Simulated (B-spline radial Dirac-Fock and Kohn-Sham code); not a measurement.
# Elastic scattering of 61.8 eV electrons by the Sg atom

Level of theory: relativistic (Dirac) partial waves in the static field of the Dirac-Fock atom with Furness-McCarthy exchange, without polarisation or absorption potentials; an atomic code on a B-spline grid. Below a few hundred eV the neglected polarisation potential matters, most of all at small angles.

Input of the calculation (task.json; shells as n, l, electrons):

```json
{"items": [{
  "Z": 106,
  "q": 0,
  "cfg": [[1, 0, 2], [2, 0, 2], [2, 1, 6], [3, 0, 2], [3, 1, 6], [3, 2, 10], [4, 0, 2], [4, 1, 6], [4, 2, 10], [4, 3, 14], [5, 0, 2], [5, 1, 6], [5, 2, 10], [5, 3, 14], [6, 0, 2], [6, 1, 6], [6, 2, 4], [7, 0, 2]],
  "A": 269,
  "rrms": 5.9666,
  "do": "elastic",
  "energies": [[61.8, 0]],
  "theta": [0, 10, 20, 30, 40, 50, 60, 70, 80, 90, 100, 110, 120, 130, 140, 150, 160, 170, 180]
}]}
```

Run with: `python xray2_run.py task.json out`

| θ (°) | dσ/dΩ (a₀²/sr) | Sherman function |
| --- | --- | --- |
| 0 | 115 | 0.000 |
| 10 | 84.7 | 0.011 |
| 20 | 36.8 | 0.040 |
| 30 | 12.0 | 0.117 |
| 40 | 4.73 | 0.201 |
| 50 | 2.55 | 0.164 |
| 60 | 1.10 | 0.013 |
| 70 | 0.322 | -0.662 |
| 80 | 0.408 | -0.759 |
| 90 | 0.740 | -0.450 |
| 100 | 0.743 | -0.416 |
| 110 | 0.490 | -0.504 |
| 120 | 0.275 | -0.581 |
| 130 | 0.127 | -0.550 |
| 140 | 0.0102 | -0.378 |
| 150 | 0.157 | 0.167 |
| 160 | 0.815 | 0.033 |
| 170 | 1.71 | 0.009 |
| 180 | 2.14 | 0.000 |

The total elastic cross section is 48.9 a₀², the first transport cross section 9.09 a₀² and the second, weighted with (3/2) sin²θ, 15.4 a₀². The mean deflection is ⟨1 − cos θ⟩ = 0.186, and 5.9 % of the collisions scatter beyond 90°.

On this grid of angles the cross section has minima near 70°, 140°, from interference among the few low partial waves with large phase shifts.
